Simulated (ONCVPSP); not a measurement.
**Pseudopotential generation for einsteinium (Es): ONCV, PBE, scalar-relativistic.**

The input file (ONCVPSP 4.0.1):

```
# ATOM AND REFERENCE CONFIGURATION
# atsym  z   nc   nv     iexc    psfile
  Es 99.00   13    5        4      upf
#
#   n    l    f
    1    0    2.00
    2    0    2.00
    2    1    6.00
    3    0    2.00
    3    1    6.00
    3    2   10.00
    4    0    2.00
    4    1    6.00
    4    2   10.00
    4    3   14.00
    5    0    2.00
    5    1    6.00
    5    2   10.00
    5    3   11.00
    6    0    2.00
    6    1    6.00
    6    2    0.50
    7    0    1.50
#
# PSEUDOPOTENTIAL AND OPTIMIZATION
# lmax
    3
#
#   l,   rc,      ep,       ncon, nbas, qcut
    0    2.25    0.00    5    9    5.90
    1    2.75    0.00    4    8    6.00
    2    3.25    0.00    3    7    2.90
    3    1.45    0.00    3    7   14.10
#
# LOCAL POTENTIAL
# lloc, lpopt,  rc(5),   dvloc0
    4    5    1.35   -1.00
#
# VANDERBILT-KLEINMAN-BYLANDER PROJECTORs
# l, nproj, debl
    0    2    1.20
    1    1    0.50
    2    1    0.70
    3    2    1.00
#
# MODEL CORE CHARGE
# icmod, fcfact, rcfact
    3    5.25    1.30
#
# LOG DERIVATIVE ANALYSIS
# epsh1, epsh2, depsh
   -4.00    5.00    0.02
#
# OUTPUT GRID
# rlmax, drl
    6.00    0.01
#
# TEST CONFIGURATIONS
# ncnf
    4
# nvcnf
#   n    l    f
    5
    5    3   11.00
    6    0    2.00
    6    1    6.00
    6    2    0.00
    7    0    2.00
#
    5
    5    3   11.00
    6    0    2.00
    6    1    6.00
    6    2    0.00
    7    0    1.00
#
    5
    5    3   11.00
    6    0    2.00
    6    1    6.00
    6    2    0.00
    7    0    0.00
#
    5
    5    3   11.00
    6    0    2.00
    6    1    5.00
    6    2    0.00
    7    0    2.00
#
```

Command:

```bash
oncvpsp.x < Es.dat > Es.out
```

The program printed (shortened: citation, most of the input echo, consistency checks and plot data are left out):

```
ONCVPSP  (Optimized Norm-Conservinng Vanderbilt PSeudopotential)
scalar-relativistic version 4.0.1

#   n    l    f        energy (Ha)
    1    0    2.00    -5.1219746E+03
    2    0    2.00    -9.8559168E+02
    2    1    6.00    -7.9381645E+02
    3    0    2.00    -2.5450580E+02
    3    1    6.00    -2.0223467E+02
    3    2   10.00    -1.6236262E+02
    4    0    2.00    -6.7506394E+01
    4    1    6.00    -5.0510508E+01
    4    2   10.00    -3.5323046E+01
    4    3   14.00    -1.9865469E+01
    5    0    2.00    -1.5422192E+01
    5    1    6.00    -1.0000033E+01
    5    2   10.00    -4.8313994E+00
    5    3   11.00    -1.6601720E-01
    6    0    2.00    -2.1364710E+00
    6    1    6.00    -9.0108259E-01
    6    2    0.50    -2.5381041E-02
    7    0    1.50    -1.4947179E-01

Reference configufation results
  iterations    41
  all-electron total energy (Ha)   -3.38309617D+04

Begin loop to  construct optimized pseudo wave functions
and semi-local pseudopoentials for all angular momenta

Calculating optimized projector #   1

 for l=   0

    Fraction of norm inside rc  0.978342
    Optimizing pswf for qcut=   5.90 a_B^-1,  ecut=  17.38 Ha
    Residual kinetic energy error=  9.11D-06 Ha

    Energy error per electron        Cutoff
         Ha          eV             Ha
         0.01000     0.27211        9.77
         0.00100     0.02721       12.86
         0.00010     0.00272       15.17
         0.00001     0.00027       17.69

Calculating optimized projector #   2

 for l=   0

    Fraction of norm inside rc  0.084084
    Optimizing pswf for qcut=   5.90 a_B^-1,  ecut=  17.38 Ha
    Residual kinetic energy error=  5.60D-06 Ha

    Energy error per electron        Cutoff
         Ha          eV             Ha
         0.01000     0.27211        6.94
         0.00100     0.02721       11.50
         0.00010     0.00272       14.41
         0.00001     0.00027       16.97

Calculating optimized projector #   1

 for l=   1

    Fraction of norm inside rc  0.956935
    Optimizing pswf for qcut=   6.00 a_B^-1,  ecut=  17.98 Ha
    Residual kinetic energy error=  4.44D-09 Ha

    Energy error per electron        Cutoff
         Ha          eV             Ha
         0.01000     0.27211        4.99
         0.00100     0.02721        6.55
         0.00010     0.00272        7.88
         0.00001     0.00027        9.40

Calculating optimized projector #   1

 for l=   2

    Fraction of norm inside rc  0.417492
    Optimizing pswf for qcut=   2.90 a_B^-1,  ecut=   4.19 Ha
    Residual kinetic energy error=  8.45D-04 Ha

    Energy error per electron        Cutoff
         Ha          eV             Ha
         0.01000     0.27211        2.95
         0.00100     0.02721        4.16
         0.00010     0.00272       15.63
         0.00001     0.00027       27.27

   Wellstate for l =  3  n =  6
     eigenvalue =   0.8340
     asymptotic potential =   1.3340
     half-point radius =  4.1952

Calculating optimized projector #   1

 for l=   3

    Fraction of norm inside rc  0.769448
    Optimizing pswf for qcut=  14.09 a_B^-1,  ecut=  99.22 Ha
    Residual kinetic energy error=  1.73D-07 Ha

    Energy error per electron        Cutoff
         Ha          eV             Ha
         0.01000     0.27211       53.67
         0.00100     0.02721       64.02
         0.00010     0.00272       72.73
         0.00001     0.00027       79.97

Calculating optimized projector #   2

 for l=   3

    Fraction of norm inside rc  0.062514
    Optimizing pswf for qcut=  14.09 a_B^-1,  ecut=  99.22 Ha
    Residual kinetic energy error=  4.58D-10 Ha

    Energy error per electron        Cutoff
         Ha          eV             Ha
         0.01000     0.27211       44.20
         0.00100     0.02721       56.77
         0.00010     0.00272       67.49
         0.00001     0.00027       76.00

Construct Vanderbilt / Kleinmman-Bylander projectors

B matrix Hermiticity error, ll=   0
   1   2    2.1953E-04

  Orthonormal projector coefficients  1.2051E+01  1.5839E+00

B matrix Hermiticity error, ll=   3
   1   2    1.7839E-04

  Orthonormal projector coefficients -8.4406E+00 -2.1571E+00

Model core correction analysis
  based on d2Exc/dn_idn_j

d2excae - all-electron derivatives

   -1.510278D-02   -1.445018D-02   -1.058004D-02   -2.435452D-03
   -1.862263D-03
   -1.445005D-02   -2.150233D-02   -1.665027D-02   -2.485792D-03
   -1.162830D-03
   -1.057988D-02   -1.665021D-02   -1.931618D-02   -5.972256D-03
   -3.348668D-03
   -2.435295D-03   -2.485717D-03   -5.972015D-03   -1.710770D-02
   -1.964809D-02
   -1.861851D-03   -1.162549D-03   -3.347401D-03   -1.964842D-02
   -2.646116D-02

d2excps - pseudofunction derivatives with no core correction

   -2.569141D-02   -2.176380D-02   -1.486255D-02   -2.419938D-03
   -2.345647D-03
   -2.176387D-02   -2.283475D-02   -1.755626D-02   -2.317519D-03
   -1.293212D-03
   -1.486250D-02   -1.755619D-02   -1.864320D-02   -5.797839D-03
   -3.483691D-03
   -2.419774D-03   -2.317426D-03   -5.797596D-03   -1.772358D-02
   -1.997409D-02
   -2.345256D-03   -1.292849D-03   -3.482432D-03   -1.997442D-02
   -2.647852D-02

rms 2nd derivative error    3.230472E-03

rmatch, rhocmatch    0.9210   19.1827

Teter function model core charge with specified parameters

d2excps - pseudofunction derivatives with core correction

   -1.765653D-02   -1.630756D-02   -1.246684D-02   -2.388025D-03
   -1.951098D-03
   -1.630749D-02   -1.853266D-02   -1.561581D-02   -2.290508D-03
   -1.003444D-03
   -1.246673D-02   -1.561575D-02   -1.770172D-02   -5.786252D-03
   -3.361500D-03
   -2.387861D-03   -2.290413D-03   -5.786000D-03   -1.772267D-02
   -1.997039D-02
   -1.950690D-03   -1.003157D-03   -3.360243D-03   -1.997072D-02
   -2.645479D-02

rms 2nd derivative error    1.181698E-03

Pseudoatom total energy -145.239230

Diagnostic tests using Vanderbilt-Kleinman-Bylander pseudopotentials
  1 or more projectors used as specified by nproj input data

   l    rcore       rmatch      e in        delta e   norm test  slope test

   0   2.2591386   2.3277309  -2.1364710  -0.0000010   1.0001521   1.0001375
   0   2.2591386   2.3277309  -0.1494718   0.0000013   1.0000200   1.0000117

   1   2.7521762   2.8357383  -0.9010826   0.0000001   1.0000004   0.9999982

   2   3.2540161   3.3528151  -0.0253810  -0.0000292   0.9998417   0.9985094

   3   1.4510832   1.4951412  -0.1660172  -0.0000092   1.0002587   1.0002419
   3   1.4510832   1.4951412   0.8339828  -0.0000162   1.0004910   1.0004910

 Testing for bound ghosts
   n   l    E NL Schr. Eq   E Basis Diag.   E Cutoff

   1   0       -2.136472       -2.136471     68.93
       0                       -0.975458     68.93  WARNING - GHOST(-)
   2   0       -0.149470       -0.128939     68.93

   2   1       -0.901083       -0.901064     29.66

   3   2       -0.025410       -0.020765     17.31

   4   3       -0.166026       -0.163709    140.80

 Testing for highly-localized positive-energy ghosts
       l    <radius>/rc     E Basis Diag.   E Cutoff

       1        0.520613       -0.109254     29.66  WARNING - GHOST(+)

       2        0.261150        2.827806     17.31  WARNING - GHOST(+)

Test configuration 0

   n   l     f        eae           eps        diff
   1   0  2.0000-5121.97458245
   2   0  2.0000 -985.59168251
   2   1  6.0000 -793.81645111
   3   0  2.0000 -254.50580136
   3   1  6.0000 -202.23467347
   3   2 10.0000 -162.36262229
   4   0  2.0000  -67.50639412
   4   1  6.0000  -50.51050787
   4   2 10.0000  -35.32304630
   4   3 14.0000  -19.86546913
   5   0  2.0000  -15.42219188
   5   1  6.0000  -10.00003319
   5   2 10.0000   -4.83139936
   5   3 11.0000   -0.16601720   -0.16602640   -9.20D-06
   6   0  2.0000   -2.13647102   -2.13647200   -9.86D-07
   6   1  6.0000   -0.90108259   -0.90108253    6.04D-08
   6   2  0.5000   -0.02538104   -0.02541025   -2.92D-05
   7   0  1.5000   -0.14947179   -0.14947047    1.32D-06

    Total energies and differences
      AE_ref= -3.38309617D+04  AE_tst= -3.38309617D+04  dif=  0.00D+00
      PS_ref= -1.45239230D+02  PS_tst= -1.45239230D+02  dif=  7.59D-12
      PSP excitation error= -7.59D-12

Test configuration 1

   n   l     f        eae           eps        diff
   1   0  2.0000-5121.97361717
   2   0  2.0000 -985.59135241
   2   1  6.0000 -793.81612780
   3   0  2.0000 -254.50536421
   3   1  6.0000 -202.23423365
   3   2 10.0000 -162.36223196
   4   0  2.0000  -67.50596161
   4   1  6.0000  -50.51009204
   4   2 10.0000  -35.32264959
   4   3 14.0000  -19.86505281
   5   0  2.0000  -15.42192796
   5   1  6.0000   -9.99986697
   5   2 10.0000   -4.83148706
   5   3 11.0000   -0.16644394   -0.16538009    1.06D-03
   6   0  2.0000   -2.13750386   -2.13638230    1.12D-03
   6   1  6.0000   -0.90136860   -0.90071209    6.57D-04
   7   0  2.0000   -0.14731087   -0.14729488    1.60D-05

    Total energies and differences
      AE_ref= -3.38309617D+04  AE_tst= -3.38310237D+04  dif= -6.20D-02
      PS_ref= -1.45239230D+02  PS_tst= -1.45301331D+02  dif= -6.21D-02
      PSP excitation error=  8.98D-05

Test configuration 2

psatom: WARNING lschvkbb convergence error n,l,iter=   3   2   5
ea(ii),et,emin,emax -3.019656E-02 -3.321621E-02 -3.321621E-02 -3.321621E-02
run_config: WARNING for fully non-local PS atom, stg. 1
 WARNING no output for configuration 3

Test configuration 3

psatom: WARNING lschvkbb convergence error n,l,iter=   3   2   3
ea(ii),et,emin,emax -2.541025E-02 -2.795128E-02 -2.795128E-02 -2.795128E-02
run_config: WARNING for fully non-local PS atom, stg. 1
 WARNING no output for configuration 4

Test configuration 4

psatom: WARNING lschvkbb convergence error n,l,iter=   3   2   3
ea(ii),et,emin,emax -2.541025E-02 -2.795128E-02 -2.795128E-02 -2.795128E-02
run_config: WARNING for fully non-local PS atom, stg. 1
 WARNING no output for configuration 5
```

Note: ghosts flagged at negative energy: s at -26.5 eV, p at -2.97 eV; GHOST(+) flagged for d at 76.9 eV. A true bound ghost makes a file unfit for plane-wave use.

The run took about 4.3 s on one core of a shared server CPU.
